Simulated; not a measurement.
Reactions of C2H5FGa2 (`C=[C]([GaH2])[GaH][F]`).

Gas-phase electronic energies from the program, PBE0-D4/def2-TZVP geometries. CCSD(T)/CBS adds triple-zeta CCSD(T) − MP2 to the extrapolated MP2 energy (def2 sets, frozen cores). This one scheme is used for every species. Functionals use def2-TZVPP. B3LYP here is the variant with VWN-RPA as its local correlation; programs differ in this. For As, Br, Ga outer-core shells are correlated without core-valence functions, which leaves a few kJ/mol of doubt a bond. Scalar relativity is left out up to krypton. Each species was taken in one conformer, which may not be the lowest.

| reaction | B3LYP-D4 (kcal/mol) | revPBE-D4 (kcal/mol) | CCSD/CBS(def2) (kcal/mol) | CCSD(T)/CBS(def2) (kcal/mol) |
| --- | --- | --- | --- | --- |
| `C=[C]([GaH2])[GaH][F]` + HCl → `[F][GaH][Cl]` + `C=[CH][GaH2]` | -27.2 | -25.9 | -26.7 | -25.9 |
| `C=[C]([GaH2])[GaH][F]` + `C=N` → `C=[N][GaH2]` + `C=[CH][GaH][F]` | -7.8 | -7.0 | -5.9 | -5.6 |
| `C=[C]([GaH2])[GaH][F]` + HBr → `[F][GaH][Br]` + `C=[CH][GaH2]` | -29.6 | -28.2 | -29.4 | -28.5 |
| `C=[C]([GaH2])[GaH][F]` + `[AsH3]` → `[GaH2][AsH2]` + `C=[CH][GaH][F]` | -14.7 | -14.6 | -14.4 | -13.8 |
| `C=[C]([GaH2])[GaH][F]` + H–F → `C=[C](F)[GaH2]` + `[F][GaH2]` | 15.8 | 16.0 | 21.0 | 21.7 |

Largest T1 diagnostic: 0.017, for `C=[N][GaH2]`.

Wall-clock times of runs on species here: PBE0-D4/def2-TZVP vibrational analysis (14 runs), 1.2 s to 1.8 min each. They ran on 2 to 4 threads of various AMD EPYC, Arm Neoverse and Intel Xeon processors (where recorded), plus one NVIDIA H100 GPU for one of the runs. Some shared hosts and GPUs; development build.
